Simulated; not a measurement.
## Nudged elastic band run: BH₆O₃P

The input (input.yaml):

```yaml
crystal:
  periodic: [false, false, false]
  atoms:
    - { symbol: B, position_ang: [0.029742, -1.1993, -0.373785] }
    - { symbol: O, position_ang: [0.47419, -1.024543, 0.907649] }
    - { symbol: H, position_ang: [0.388411, -0.146695, 1.249464] }
    - { symbol: O, position_ang: [0.13144, -2.428738, -0.931741] }
    - { symbol: H, position_ang: [0.519641, -3.053898, -0.337124] }
    - { symbol: O, position_ang: [-0.510584, -0.20763, -1.12941] }
    - { symbol: H, position_ang: [-0.562412, 0.632966, -0.700739] }
    - { symbol: P, position_ang: [0.009502, 2.884718, 1.473493] }
    - { symbol: H, position_ang: [-0.747187, 3.280734, 2.58257] }
    - { symbol: H, position_ang: [-0.354424, 3.953156, 0.645579] }
    - { symbol: H, position_ang: [1.22418, 3.429029, 1.906643] }
basis:
  gaussian: { orbitals: "6-31G*" }
hamiltonian:
  xc: hf
neb:
  order_check: false
  images: 9
  f_tol: 0.03
  max_iterations: 60
  final_atoms:
    - { symbol: B, position_ang: [-0.57015351, 1.13407041, 0.59479054] }
    - { symbol: O, position_ang: [1.58349817, -1.39702032, -0.07730388] }
    - { symbol: H, position_ang: [1.33607328, -2.17769338, -0.55684366] }
    - { symbol: O, position_ang: [-0.45206204, 0.13239346, 1.49970132] }
    - { symbol: H, position_ang: [0.18607575, -0.52854036, 1.25462311] }
    - { symbol: O, position_ang: [0.15918646, 1.19519917, -0.54559122] }
    - { symbol: H, position_ang: [0.75663705, 0.4636283, -0.655001] }
    - { symbol: P, position_ang: [-1.9344358, 2.49412846, 0.89377755] }
    - { symbol: H, position_ang: [-1.75071442, 2.68280608, 2.27134254] }
    - { symbol: H, position_ang: [-1.21233809, 3.61903688, 0.46930212] }
    - { symbol: H, position_ang: [2.50073214, -1.4982097, 0.14380156] }
  initial_path:
    images:
      - { positions_ang: [[0.029742, -1.1993, -0.373785], [0.47419, -1.024543, 0.907649], [0.388411, -0.146695, 1.249464], [0.13144, -2.428738, -0.931741], [0.519641, -3.053898, -0.337124], [-0.510584, -0.20763, -1.12941], [-0.562412, 0.632966, -0.700739], [0.009502, 2.884718, 1.473493], [-0.747187, 3.280734, 2.58257], [-0.354424, 3.953156, 0.645579], [1.22418, 3.429029, 1.906643]] }
      - { positions_ang: [[0.02105714, -0.96496278, -0.29186672], [0.37129259, -0.80235511, 1.08450083], [0.11777565, -0.14515769, 1.42564708], [0.3485657, -1.96660945, -0.87463911], [0.71231807, -2.66079636, -0.41658937], [-0.65308941, -0.17179806, -1.04133452], [-0.80343106, 0.33825102, -0.64771008], [0.03837856, 2.72837028, 1.29848835], [-0.45862898, 3.06590338, 2.44744573], [-0.08224295, 3.71658207, 0.4524033], [0.9905037, 2.9823717, 1.8562535]] }
      - { positions_ang: [[0.01237228, -0.73062555, -0.20994844], [0.26839519, -0.58016722, 1.26135266], [-0.15285971, -0.14362038, 1.60183017], [0.5656914, -1.50448091, -0.81753723], [0.90499513, -2.26769472, -0.49605473], [-0.79559482, -0.13596613, -0.95325903], [-1.04445012, 0.04353605, -0.59468116], [0.06725512, 2.57202255, 1.1234837], [-0.17007096, 2.85107276, 2.31232146], [0.1899381, 3.48000813, 0.25922761], [0.75682739, 2.53571441, 1.805864]] }
      - { positions_ang: [[0.00368743, -0.49628833, -0.12803016], [0.16549778, -0.35797932, 1.43820448], [-0.42349506, -0.14208307, 1.77801325], [0.7828171, -1.04235236, -0.76043534], [1.0976722, -1.87459307, -0.5755201], [-0.93810023, -0.10013419, -0.86518355], [-1.28546919, -0.25117893, -0.54165224], [0.09613167, 2.41567483, 0.94847906], [0.11848706, 2.63624213, 2.17719719], [0.46211915, 3.2434342, 0.06605191], [0.52315109, 2.08905711, 1.7554745]] }
      - { positions_ang: [[-0.00499743, -0.2619511, -0.04611188], [0.06260037, -0.13579143, 1.61505631], [-0.69413042, -0.14054576, 1.95419633], [0.99994281, -0.58022381, -0.70333346], [1.29034926, -1.48149143, -0.65498546], [-1.08060564, -0.06430226, -0.77710806], [-1.52648825, -0.5458939, -0.48862332], [0.12500823, 2.25932711, 0.77347441], [0.40704508, 2.42141151, 2.04207292], [0.7343002, 3.00686027, -0.12712379], [0.28947478, 1.64239982, 1.70508499]] }
      - { positions_ang: [[-0.01368229, -0.02761388, 0.0358064], [-0.04029703, 0.08639646, 1.79190814], [-0.96476577, -0.13900845, 2.13037941], [1.21706851, -0.11809527, -0.64623157], [1.48302633, -1.08838979, -0.73445083], [-1.22311105, -0.02847032, -0.68903258], [-1.76750731, -0.84060888, -0.4355944], [0.15388479, 2.10297938, 0.59846976], [0.6956031, 2.20658089, 1.90694865], [1.00648125, 2.77028633, -0.32029948], [0.05579848, 1.19574252, 1.65469549]] }
      - { positions_ang: [[-0.12497653, 0.20472298, 0.14760323], [0.28446201, -0.2102869, 1.41806573], [-0.50459796, -0.54674543, 1.5929348], [0.8832424, -0.06799752, -0.21704499], [1.22363621, -0.9764199, -0.33663604], [-0.94665155, 0.21626358, -0.66034431], [-1.26267844, -0.57976144, -0.47947572], [-0.26377933, 2.1812092, 0.65753132], [0.2063396, 2.30182593, 1.97982743], [0.56271738, 2.94003644, -0.16237916], [0.54478521, 0.65695208, 1.35251671]] }
      - { positions_ang: [[-0.23627078, 0.43705984, 0.25940006], [0.60922105, -0.50697025, 1.04422333], [-0.04443015, -0.95448242, 1.05549019], [0.54941629, -0.01789978, 0.21214159], [0.9642461, -0.86445002, 0.06117875], [-0.67019205, 0.46099747, -0.63165603], [-0.75784956, -0.31891401, -0.52335704], [-0.68144344, 2.25943901, 0.71659288], [-0.28292391, 2.39707097, 2.05270621], [0.11895352, 3.10978655, -0.00445884], [1.03377194, 0.11816163, 1.05033792]] }
      - { positions_ang: [[-0.34756502, 0.6693967, 0.37119689], [0.93398009, -0.80365361, 0.67038092], [0.41573766, -1.36221941, 0.51804557], [0.21559018, 0.03219797, 0.64132817], [0.70485598, -0.75248013, 0.45899353], [-0.39373254, 0.70573137, -0.60296776], [-0.25302069, -0.05806657, -0.56723836], [-1.09910756, 2.33766883, 0.77565444], [-0.77218741, 2.49231601, 2.12558498], [-0.32481035, 3.27953666, 0.15346148], [1.52275867, -0.42062881, 0.74815913]] }
      - { positions_ang: [[-0.45885926, 0.90173355, 0.48299371], [1.25873913, -1.10033697, 0.29653852], [0.87590547, -1.7699564, -0.01939904], [-0.11823593, 0.08229572, 1.07051475], [0.44546586, -0.64051025, 0.85680832], [-0.11727304, 0.95046527, -0.57427949], [0.25180818, 0.20278086, -0.61111968], [-1.51677168, 2.41589864, 0.83471599], [-1.26145092, 2.58756104, 2.19846376], [-0.76857422, 3.44928677, 0.3113818], [2.01174541, -0.95941926, 0.44598035]] }
      - { positions_ang: [[-0.57015351, 1.13407041, 0.59479054], [1.58349817, -1.39702032, -0.07730388], [1.33607328, -2.17769338, -0.55684366], [-0.45206204, 0.13239346, 1.49970132], [0.18607575, -0.52854036, 1.25462311], [0.15918646, 1.19519917, -0.54559122], [0.75663705, 0.4636283, -0.655001], [-1.9344358, 2.49412846, 0.89377755], [-1.75071442, 2.68280608, 2.27134254], [-1.21233809, 3.61903688, 0.46930212], [2.50073214, -1.4982097, 0.14380156]] }
```

Launched with:

```bash
$ dft run input.yaml --threads 1 --pin off --max-ram 2048MiB --backend cpu --events-out ev --progress --plain --runs-dir out
```

Output, in part (warnings, iteration lines):

```
NEB end point (image 0): max|allowed force component| = 1.327e-2 eV/Å (the criterion of neb.relax_end_points is 1.000e-2)
NEB end point (image 10): max|allowed force component| = 6.191e-3 eV/Å (the criterion of neb.relax_end_points is 1.000e-2)
NEB iter   1: max|band force component| = 5.235e2 eV/Å  barrier→ = 162.1709 eV  barrier← = 160.9360 eV  Δτ_max = 0.2000 Å  (410 SCF iters)
NEB iter   2: max|band force component| = 4.803e1 eV/Å  barrier→ = 47.3008 eV  barrier← = 46.0659 eV  Δτ_max = 0.2000 Å  (344 SCF iters)
NEB iter   3: max|band force component| = 3.788e1 eV/Å  barrier→ = 33.9209 eV  barrier← = 32.6860 eV  Δτ_max = 0.2000 Å  (296 SCF iters)
NEB iter   4: max|band force component| = 2.854e1 eV/Å  barrier→ = 18.9702 eV  barrier← = 17.7353 eV  Δτ_max = 0.2000 Å  (311 SCF iters)
NEB iter   5: max|band force component| = 1.587e1 eV/Å  barrier→ = 16.0824 eV  barrier← = 14.8475 eV  Δτ_max = 0.2000 Å  (300 SCF iters)
NEB iter   6: max|band force component| = 1.023e1 eV/Å  barrier→ = 14.0637 eV  barrier← = 12.8288 eV  Δτ_max = 0.2000 Å  (300 SCF iters)
NEB iter   7: max|band force component| = 8.610e0 eV/Å  barrier→ = 12.0444 eV  barrier← = 10.8095 eV  Δτ_max = 0.2000 Å  (294 SCF iters)
NEB iter   8: max|band force component| = 7.762e0 eV/Å  barrier→ = 9.9550 eV  barrier← = 8.7201 eV  Δτ_max = 0.2000 Å  (287 SCF iters)
NEB iter   9: max|band force component| = 4.441e0 eV/Å  barrier→ = 7.9275 eV  barrier← = 6.6926 eV  Δτ_max = 0.2000 Å  (289 SCF iters)
NEB iter  10: max|band force component| = 2.886e0 eV/Å  barrier→ = 7.1981 eV  barrier← = 5.9632 eV  Δτ_max = 0.2000 Å  (293 SCF iters)
NEB iter  11: max|band force component| = 3.621e0 eV/Å  barrier→ = 6.7002 eV  barrier← = 5.4653 eV  Δτ_max = 0.1024 Å  (290 SCF iters)
NEB iter  12: max|band force component| = 1.740e0 eV/Å  barrier→ = 6.1833 eV  barrier← = 4.9484 eV  Δτ_max = 0.2000 Å  (290 SCF iters)
NEB iter  13: max|band force component| = 2.118e0 eV/Å  barrier→ = 5.6846 eV  barrier← = 4.4497 eV  Δτ_max = 0.1039 Å  (292 SCF iters)
NEB iter  14: max|band force component| = 2.259e0 eV/Å  barrier→ = 5.5426 eV  barrier← = 4.3077 eV  Δτ_max = 0.0503 Å  (280 SCF iters)
NEB iter  15: max|band force component| = 1.219e0 eV/Å  barrier→ = 5.5145 eV  barrier← = 4.2796 eV  Δτ_max = 0.0508 Å  (287 SCF iters)
NEB iter  16: max|band force component| = 8.770e-1 eV/Å  barrier→ = 5.4787 eV  barrier← = 4.2438 eV  Δτ_max = 0.1027 Å  (283 SCF iters)
NEB iter  17: max|band force component| = 9.430e-1 eV/Å  barrier→ = 5.4879 eV  barrier← = 4.2530 eV  Δτ_max = 0.0508 Å  (292 SCF iters)
NEB iter  18: max|band force component| = 1.007e0 eV/Å  barrier→ = 5.4892 eV  barrier← = 4.2543 eV  Δτ_max = 0.1021 Å  (285 SCF iters)
NEB iter  19: max|band force component| = 1.007e0 eV/Å  barrier→ = 5.4653 eV  barrier← = 4.2304 eV  Δτ_max = 0.2000 Å  (291 SCF iters)
NEB iter  20: max|band force component| = 9.515e-1 eV/Å  barrier→ = 5.9715 eV  barrier← = 4.7366 eV  Δτ_max = 0.1018 Å  (290 SCF iters)
NEB iter  21: max|band force component| = 2.258e0 eV/Å  barrier→ = 5.7383 eV  barrier← = 4.5034 eV  Δτ_max = 0.0505 Å  (282 SCF iters)
NEB iter  22: max|band force component| = 2.174e0 eV/Å  barrier→ = 5.4803 eV  barrier← = 4.2454 eV  Δτ_max = 0.0504 Å  (281 SCF iters)
NEB iter  23: max|band force component| = 1.850e0 eV/Å  barrier→ = 5.4852 eV  barrier← = 4.2503 eV  Δτ_max = 0.1012 Å  (271 SCF iters)
NEB iter  24: max|band force component| = 2.144e0 eV/Å  barrier→ = 5.5200 eV  barrier← = 4.2851 eV  Δτ_max = 0.1984 Å  (273 SCF iters)
NEB iter  25: max|band force component| = 3.118e0 eV/Å  barrier→ = 5.5512 eV  barrier← = 4.3163 eV  Δτ_max = 0.1016 Å  (282 SCF iters)
NEB iter  26: max|band force component| = 2.884e0 eV/Å  barrier→ = 5.5393 eV  barrier← = 4.3044 eV  Δτ_max = 0.1011 Å  (281 SCF iters)
NEB iter  27: max|band force component| = 2.662e0 eV/Å  barrier→ = 5.5128 eV  barrier← = 4.2779 eV  Δτ_max = 0.1013 Å  (282 SCF iters)
NEB iter  28: max|band force component| = 2.469e0 eV/Å  barrier→ = 5.5274 eV  barrier← = 4.2925 eV  Δτ_max = 0.1001 Å  (288 SCF iters)
NEB iter  29: max|band force component| = 2.269e0 eV/Å  barrier→ = 5.5535 eV  barrier← = 4.3186 eV  Δτ_max = 0.2000 Å  (282 SCF iters)
NEB iter  30: max|band force component| = 2.447e0 eV/Å  barrier→ = 5.5655 eV  barrier← = 4.3306 eV  Δτ_max = 0.1011 Å  (283 SCF iters)
NEB iter  31: max|band force component| = 1.638e0 eV/Å  barrier→ = 5.5737 eV  barrier← = 4.3389 eV  Δτ_max = 0.1002 Å  (289 SCF iters)
NEB iter  32: max|band force component| = 1.558e0 eV/Å  barrier→ = 5.6205 eV  barrier← = 4.3856 eV  Δτ_max = 0.2000 Å  (279 SCF iters)
NEB iter  33: max|band force component| = 2.406e0 eV/Å  barrier→ = 5.8122 eV  barrier← = 4.5773 eV  Δτ_max = 0.1007 Å  (277 SCF iters)
NEB iter  34: max|band force component| = 2.468e0 eV/Å  barrier→ = 5.9197 eV  barrier← = 4.6848 eV  Δτ_max = 0.1005 Å  (281 SCF iters)
NEB iter  35: max|band force component| = 2.647e0 eV/Å  barrier→ = 6.1499 eV  barrier← = 4.9150 eV  Δτ_max = 0.1007 Å  (281 SCF iters)
NEB iter  36: max|band force component| = 2.803e0 eV/Å  barrier→ = 6.4242 eV  barrier← = 5.1893 eV  Δτ_max = 0.2000 Å  (282 SCF iters)
NEB iter  37: max|band force component| = 2.524e0 eV/Å  barrier→ = 7.2312 eV  barrier← = 5.9963 eV  Δτ_max = 0.1959 Å  (290 SCF iters)
NEB iter  38: max|band force component| = 2.177e0 eV/Å  barrier→ = 8.1364 eV  barrier← = 6.9015 eV  Δτ_max = 0.2000 Å  (289 SCF iters)
NEB iter  39: max|band force component| = 6.780e0 eV/Å  barrier→ = 8.4010 eV  barrier← = 7.1661 eV  Δτ_max = 0.1000 Å  (298 SCF iters)
NEB iter  40: max|band force component| = 3.382e0 eV/Å  barrier→ = 8.6835 eV  barrier← = 7.4486 eV  Δτ_max = 0.2000 Å  (290 SCF iters)
NEB iter  41: max|band force component| = 2.829e0 eV/Å  barrier→ = 8.7165 eV  barrier← = 7.4816 eV  Δτ_max = 0.2000 Å  (294 SCF iters)
NEB iter  42: max|band force component| = 5.307e0 eV/Å  barrier→ = 8.8703 eV  barrier← = 7.6354 eV  Δτ_max = 0.1002 Å  (297 SCF iters)
NEB iter  43: max|band force component| = 3.007e0 eV/Å  barrier→ = 8.9741 eV  barrier← = 7.7392 eV  Δτ_max = 0.2000 Å  (295 SCF iters)
NEB iter  44: max|band force component| = 1.776e0 eV/Å  barrier→ = 8.5185 eV  barrier← = 7.2836 eV  Δτ_max = 0.2000 Å  (297 SCF iters)
NEB iter  45: max|band force component| = 1.979e0 eV/Å  barrier→ = 8.3361 eV  barrier← = 7.1012 eV  Δτ_max = 0.2000 Å  (298 SCF iters)
NEB iter  46: max|band force component| = 1.991e0 eV/Å  barrier→ = 8.1692 eV  barrier← = 6.9343 eV  Δτ_max = 0.2000 Å  (293 SCF iters)
NEB iter  47: max|band force component| = 5.425e0 eV/Å  barrier→ = 8.1955 eV  barrier← = 6.9606 eV  Δτ_max = 0.1004 Å  (289 SCF iters)
NEB iter  48: max|band force component| = 4.180e0 eV/Å  barrier→ = 7.4937 eV  barrier← = 6.2588 eV  Δτ_max = 0.1014 Å  (289 SCF iters)
NEB iter  49: max|band force component| = 3.593e0 eV/Å  barrier→ = 7.0099 eV  barrier← = 5.7751 eV  Δτ_max = 0.2000 Å  (285 SCF iters)
NEB iter  50: max|band force component| = 2.715e0 eV/Å  barrier→ = 6.3993 eV  barrier← = 5.1644 eV  Δτ_max = 0.2000 Å  (287 SCF iters)
NEB iter  51: max|band force component| = 7.309e0 eV/Å  barrier→ = 5.8370 eV  barrier← = 4.6021 eV  Δτ_max = 0.1010 Å  (287 SCF iters)
NEB iter  52: max|band force component| = 2.917e0 eV/Å  barrier→ = 5.6698 eV  barrier← = 4.4349 eV  Δτ_max = 0.2000 Å  (280 SCF iters)
NEB iter  53: max|band force component| = 3.206e0 eV/Å  barrier→ = 5.4875 eV  barrier← = 4.2526 eV  Δτ_max = 0.2000 Å  (278 SCF iters)
NEB iter  54: max|band force component| = 2.445e0 eV/Å  barrier→ = 5.3940 eV  barrier← = 4.1591 eV  Δτ_max = 0.2000 Å  (286 SCF iters)
NEB iter  55: max|band force component| = 1.335e0 eV/Å  barrier→ = 5.3396 eV  barrier← = 4.1047 eV  Δτ_max = 0.2000 Å  (284 SCF iters)
NEB iter  56: max|band force component| = 4.372e0 eV/Å  barrier→ = 5.3021 eV  barrier← = 4.0672 eV  Δτ_max = 0.1007 Å  (279 SCF iters)
NEB iter  57: max|band force component| = 1.550e0 eV/Å  barrier→ = 5.2922 eV  barrier← = 4.0573 eV  Δτ_max = 0.2000 Å  (278 SCF iters)
NEB iter  58: max|band force component| = 8.335e-1 eV/Å  barrier→ = 5.2850 eV  barrier← = 4.0501 eV  Δτ_max = 0.2000 Å  (293 SCF iters)
NEB iter  59: max|band force component| = 1.335e0 eV/Å  barrier→ = 5.2889 eV  barrier← = 4.0540 eV  Δτ_max = 0.1011 Å  (281 SCF iters)
NEB iter  60: max|band force component| = 8.766e-1 eV/Å  barrier→ = 5.3135 eV  barrier← = 4.0786 eV  Δτ_max = 0.1011 Å  (291 SCF iters)
Error: NEB band did not converge after 60 iterations: max|band force component| = 8.77e-1 eV/Å (threshold 3.0e-2); raise `neb.max_iterations` in a new run, which can start from the last band evaluated (`neb.initial_path`, with `crystal.atoms` and `neb.final_atoms` set to its first and last images), …
```

The run ended unconverged. The band didn't meet its force threshold, so its energies are provisional: the largest band force was still 0.88 eV/Å, and over the last iterations the top moved between 5.28 and 5.31 eV. Neighbouring images lie up to 3.8 Å apart, so the band is torn or far too coarse. Inner images lie below an end point, which means an intermediate or an end that isn't the lowest structure nearby. The orbitals stay closed-shell, which can raise the energy where a bond breaks towards radicals; this wasn't checked here.

Final band (atoms are numbered from 1 in the order of the input):

| image | path coordinate (Å) | energy (kJ/mol) | B1–O2 (Å) | P8–H11 (Å) | B1–P8 (Å) |
| --- | --- | --- | --- | --- | --- |
| 0 | 0.00 | 0.0 | 1.37 | 1.40 | 4.48 |
| 1 | 3.70 | 5.3 | 1.37 | 1.40 | 3.74 |
| 2 | 7.40 | 178.0 | 1.44 | 1.48 | 2.99 |
| 3 | 11.18 | 150.7 | 3.89 | 3.98 | 1.93 |
| 4 | 14.98 | 130.6 | 3.79 | 5.92 | 1.96 |
| 5 | 18.78 | 146.5 | 3.31 | 3.89 | 1.95 |
| 6 | 22.58 | 118.8 | 3.68 | 3.58 | 1.96 |
| 7 | 26.38 | 512.7 | 2.28 | 3.68 | 1.94 |
| 8 | 29.93 | 117.5 | 3.48 | 3.57 | 1.96 |
| 9 | 33.48 | 138.0 | 4.08 | 5.20 | 1.95 |
| 10 | 37.03 | 119.1 | 3.39 | 6.01 | 1.95 |

Run time: 18 min on 1 thread of Arm Neoverse V1, on a shared host, peak memory 0.17 GiB.
